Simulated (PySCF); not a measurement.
Al₂Br₂Cl₄, singlet, geometry from GFN2-xTB (such geometries of metal compounds can be far from the true shape); B3LYP/STO-3G in PySCF.

PySCF was given this input:
```python
from pyscf import gto, scf, dft

mol = gto.Mole()
mol.atom = '''
    Al    1.717152    0.003338   -0.115483
    Al   -1.688375   -0.003618    0.125009
    Br   -0.022916    1.781396   -0.457527
    Cl    2.088977    0.000044    1.870813
    Cl    2.816224    0.011147   -1.804595
    Br   -0.013608   -1.783733   -0.450217
    Cl   -1.777498    0.009831    2.143786
    Cl   -3.013602   -0.018510   -1.393260
'''
mol.basis = 'sto-3g'
mol.charge = 0
mol.spin = 0
mol.verbose = 4
mol.build()

mf = dft.RKS(mol)
mf.xc = 'b3lyp'
mf.kernel()
```

Output, abridged:

```
PySCF version 2.14.0

[INPUT] verbose = 4
[INPUT] num. atoms = 8
[INPUT] num. electrons = 164
[INPUT] charge = 0
[INPUT] spin (= nelec alpha-beta = 2S) = 0
[INPUT] symmetry False subgroup None
[INPUT] Mole.unit = angstrom
[INPUT] Symbol           X                Y                Z      unit          X                Y                Z       unit  Magmom
[INPUT]  1 Al     1.717152000000   0.003338000000  -0.115483000000 AA    3.244946994249   0.006307905804  -0.218231242043 Bohr   0.0
[INPUT]  2 Al    -1.688375000000  -0.003618000000   0.125009000000 AA   -3.190566345563  -0.006837029119   0.236232773106 Bohr   0.0
[INPUT]  3 Br    -0.022916000000   1.781396000000  -0.457527000000 AA   -0.043304963871   3.366350559396  -0.864600724594 Bohr   0.0
[INPUT]  4 Cl     2.088977000000   0.000044000000   1.870813000000 AA    3.947594410516   0.000083147949   3.535324200276 Bohr   0.0
[INPUT]  5 Cl     2.816224000000   0.011147000000  -1.804595000000 AA    5.321892065427   0.021064777111  -3.410190315759 Bohr   0.0
[INPUT]  6 Br    -0.013608000000  -1.783733000000  -0.450217000000 AA   -0.025715393103  -3.370766849349  -0.850786826623 Bohr   0.0
[INPUT]  7 Cl    -1.777498000000   0.009831000000   2.143786000000 AA   -3.358984406962   0.018577897531   4.051168409677 Bohr   0.0
[INPUT]  8 Cl    -3.013602000000  -0.018510000000  -1.393260000000 AA   -5.694882428442  -0.034978830566  -2.632879820312 Bohr   0.0

nuclear repulsion = 1823.00530650499
number of shells = 46
number of NR pGTOs = 270
number of NR cGTOs = 90
basis = sto-3g
ecp = {}

******** <class 'pyscf.dft.rks.RKS'> ********
method = RKS
initial guess = minao
damping factor = 0
level_shift factor = 0
DIIS = <class 'pyscf.scf.diis.CDIIS'>
diis_start_cycle = 1
diis_space = 8
diis_damp = 0
SCF conv_tol = 1e-09
SCF conv_tol_grad = None
SCF max_cycles = 50
direct_scf = True
direct_scf_tol = 1e-13
XC library pyscf.dft.libxc version 7.1.2
    S. Lehtola, C. Steigemann, M. J. T. Oliveira, and M. A. L. Marques,  SoftwareX 7, 1–5 (2018)
XC functionals = b3lyp
    P. J. Stephens, F. J. Devlin, C. F. Chabalowski, and M. J. Frisch,  J. Phys. Chem. 98, 11623 (1994)
radial grids:
    Treutler-Ahlrichs [JCP 102, 346 (1995); DOI:10.1063/1.469408] (M4) radial grids

becke partition: Becke, JCP 88, 2547 (1988); DOI:10.1063/1.454033
pruning grids: <function nwchem_prune>
grids dens level: 3
symmetrized grids: False
atomic radii adjust function: <function treutler_atomic_radii_adjust>
small_rho_cutoff = 0
Set gradient conv threshold to 3.16228e-05
Initial guess from minao.
tot grids = 154728
init E= -7384.46611565158
  HOMO = -0.654648966175206  LUMO = -0.315608636252797  gap/eV = 9.22576
cycle= 1 E= -7392.03046366939  delta_E= -7.56  |g|= 0.675  |ddm|= 3.54
  HOMO = -0.213822152984529  LUMO = -0.010140929732369  gap/eV = 5.54245
cycle= 2 E= -7392.06299762242  delta_E= -0.0325  |g|= 0.684  |ddm|=  2.8
  HOMO = -0.239251367871022  LUMO = 0.0496719822303437  gap/eV = 7.86200
cycle= 3 E= -7392.25534091299  delta_E= -0.192  |g|= 0.012  |ddm|= 1.34
  HOMO = -0.246283522735179  LUMO = 0.0468357334776319  gap/eV = 7.97618
cycle= 4 E= -7392.25540816837  delta_E= -6.73e-05  |g|= 0.00448  |ddm|= 0.0444
  HOMO = -0.244933532705465  LUMO = 0.0474082702605375  gap/eV = 7.95503
cycle= 5 E= -7392.25542150403  delta_E= -1.33e-05  |g|= 0.000337  |ddm|= 0.0149
  HOMO = -0.24504064567768  LUMO = 0.0474155515858422  gap/eV = 7.95814
cycle= 6 E= -7392.2554215796  delta_E= -7.56e-08  |g|= 3.86e-05  |ddm|= 0.00107
  HOMO = -0.245036283752149  LUMO = 0.0474153632299489  gap/eV = 7.95801
cycle= 7 E= -7392.25542158054  delta_E= -9.39e-10  |g|= 1.04e-05  |ddm|= 0.000149
  HOMO = -0.245037556098786  LUMO = 0.0474142265692005  gap/eV = 7.95802
Extra cycle  E= -7392.25542158059  delta_E= -5.09e-11  |g|= 6.57e-06  |ddm|= 5.04e-05
converged SCF energy = -7392.25542158059
```
